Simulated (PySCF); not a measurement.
Isomers of C7H9FO. Level of theory: PySCF 2.14.0, density-fitted response routines, TDDFT CAM-B3LYP/def2-SVPD, vertical, gas phase, core orbitals frozen in the response. Geometries: PBE0-D3(BJ)/def2-SVP; one conformer of each isolated species. Triplets are in the Tamm–Dancoff approximation.

Task: Rank by computed HOMO energy, highest first.
A. `O=C1C[C@@H]2CC[C@H]1[C@H]2F`
B. `C=C1C(=C)[C@H](F)[C@@H]1OC`
C. `C[C@H]1CC=C(F)C(=O)C1`
D. `O=C1C[C@@H]2C[C@H](F)[C@H]1C2`

Result: B (-8.29 eV), D (-8.57 eV), A (-8.74 eV), C (-8.99 eV).

```json
{"SMILES": "C=C1C(=C)[C@H](F)[C@@H]1OC", "HOMO (eV)": "-8.29", "LUMO (eV)": "-0.62", "T1 (eV)": "2.82", "first f ≥ 0.01 (nm)": "238", "S1 (eV)": "5.20", "S1 mainly": "H→L (95%)"}
{"SMILES": "O=C1C[C@@H]2C[C@H](F)[C@H]1C2", "HOMO (eV)": "-8.57", "LUMO (eV)": "0.54", "T1 (eV)": "3.79", "first f ≥ 0.01 (nm)": "175", "S1 (eV)": "4.33", "S1 mainly": "H→L (92%)"}
{"SMILES": "O=C1C[C@@H]2CC[C@H]1[C@H]2F", "HOMO (eV)": "-8.74", "LUMO (eV)": "0.35", "T1 (eV)": "–", "first f ≥ 0.01 (nm)": "174", "S1 (eV)": "4.32", "S1 mainly": "H→L (92%)"}
{"SMILES": "C[C@H]1CC=C(F)C(=O)C1", "HOMO (eV)": "-8.99", "LUMO (eV)": "-0.62", "T1 (eV)": "–", "first f ≥ 0.01 (nm)": "221", "S1 (eV)": "3.94", "S1 mainly": "H→L (80%)"}
```

H and L stand for HOMO and LUMO; a dash means that no computed state gives the value.

Timing: 4 timed runs behind this (TDDFT CAM-B3LYP/def2-SVPD; inputs of 18 atoms) took 1.7 to 5.2 min of wall time each, on one thread (processor not recorded).
